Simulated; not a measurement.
A set of 12 reactions (ligand exchange), with CCSD(T)/CBS values in kJ/mol:

| reaction | ΔE |
| --- | --- |
| `[NH2][Al]([OH])[CH2][SiH3]` + `NC(O)(O)F` → `OC(O)(F)N[SiH3]` + `[CH3][Al]([NH2])[OH]` | -31.4 |
| `C[SiH2]OB[SiH3]` + HCl → `[SiH3]BCl` + `C[SiH2]O` | 41.0 |
| `[SiH3]C1=CN1[SiH3]` + `[NH2][InH][OH]` → `[OH][InH][NH][SiH3]` + `[SiH3]C1=CN1` | -35.9 |
| `O=C([SiH3])O[SiH3]` + `NB(O)O[SiH3]` → `NB(O[SiH3])O[SiH3]` + `O=CO[SiH3]` | -103.4 |
| `CO[SiH2]Cl` + `C=CCN` → `C=CCN[SiH2]Cl` + CH₃OH | 31.5 |
| `B[CH](Cl)[GeH3]` + `[SiH3][SiH2]N[SiH2]Cl` → `BN([SiH2][SiH3])[SiH2]Cl` + `Cl[CH2][GeH3]` | -100.3 |
| `C=CBCl` + `O[SiH2][SiH3]` → `[SiH3][SiH2]OBCl` + `C=C` | -112.7 |
| `[SiH3][N]([SiH3])[GeH3]` + `O[SiH2]S` → `O[SiH2][S][GeH3]` + `[SiH3]N[SiH3]` | -32.5 |
| `C[S][GeH3]` + `N[SiH3]` → `[SiH3][NH][GeH3]` + CH₃SH | 34.3 |
| `FBC1(F)C=N1` + `B[SiH2]O` → `B[SiH2]OBF` + `FC1C=N1` | -139.4 |
| `BB(C)C` + `C[SeH]` → `B[Se]C` + `CBC` | -116.2 |
| `C=N[SiH2]Cl` + `BN[SiH2][SiH3]` → `BN([SiH2][SiH3])[SiH2]Cl` + `C=N` | -7.3 |

Computed with an electronic-structure code on PBE0-D4/def2-TZVP structures; ΔE is electronic, products minus reactants. CBS: MP2 limit from def2 TZ/QZ plus the TZ coupled-cluster correction, frozen cores. This one scheme is used for every species. DFT in def2-TZVPP. B3LYP here is the variant with VWN-RPA as its local correlation; programs differ in this. def2 core potentials past Kr. For Ge, In, Se outer-core shells are correlated without core-valence functions, which leaves a few kJ/mol of doubt a bond. Scalar relativity is left out up to krypton. Each species was taken in one conformer, which may not be the lowest.

(1) Give the mean, mean absolute and largest difference (level minus CCSD(T)/CBS, kJ/mol) for: PBE-D4, r2SCAN-D4, PBE0-D4, B3LYP-D4, ωB97X-V, PBE, r2SCAN, PBE0, B3LYP, HF/def2-TZVPP, CCSD/def2-TZVPP, HF/def2-QZVPP, HF/CBS(def2), CCSD/CBS(def2). (Estimate.)

The largest T1 diagnostic in the set is 0.016, for `O=C([SiH3])O[SiH3]` (customary mark 0.02).

CCSD(T)/CBS is a level of theory with its own doubt, and the functionals carry their triple-zeta basis error, so these figures describe this set and don't rank the functionals.

Answers

(1) The calculation gave: 
| level | mean | mean absolute | largest |
| --- | --- | --- | --- |
| PBE-D4 | 4.8 | 7.8 | 15.1 |
| r2SCAN-D4 | 2.4 | 3.8 | 8.4 |
| PBE0-D4 | 2.2 | 5.0 | -7.9 |
| B3LYP-D4 | 1.2 | 3.3 | 7.2 |
| ωB97X-V | 0.7 | 1.5 | 8.9 |
| PBE | 5.5 | 9.0 | 17.9 |
| r2SCAN | 2.6 | 4.3 | 11.1 |
| PBE0 | 3.0 | 6.1 | 12.8 |
| B3LYP | 2.3 | 4.4 | 19.0 |
| HF/def2-TZVPP | -3.2 | 9.9 | -20.6 |
| CCSD/def2-TZVPP | -0.9 | 3.0 | -5.0 |
| HF/def2-QZVPP | -3.4 | 10.5 | -22.2 |
| HF/CBS(def2) | -3.4 | 10.6 | -22.4 |
| CCSD/CBS(def2) | -0.5 | 1.7 | 3.8 |

Wall-clock times of runs on species here (2 to 15 atoms): PBE-D4/def2-TZVPP single point (47 runs), 0.25 to 23 s each on 2 to 4 threads, plus one NVIDIA H100 GPU for 3 of the runs; B3LYP-D4/def2-TZVPP single point (47 runs), 0.25 to 16 s each on 2 to 4 threads, plus one NVIDIA H100 GPU for 3 of the runs; MP2/def2-QZVPP single point (36 runs), 5.5 to 43 s each on 2 to 4 threads, plus one NVIDIA H100 GPU for 3 of the runs; PBE0-D4/def2-TZVP vibrational analysis (38 runs), 1.5 s to 6.3 min each on 2 to 4 threads. They ran on various AMD EPYC, Arm Neoverse and Intel Xeon processors (where recorded). Some hosts and some GPUs were shared, and the program was a development build.
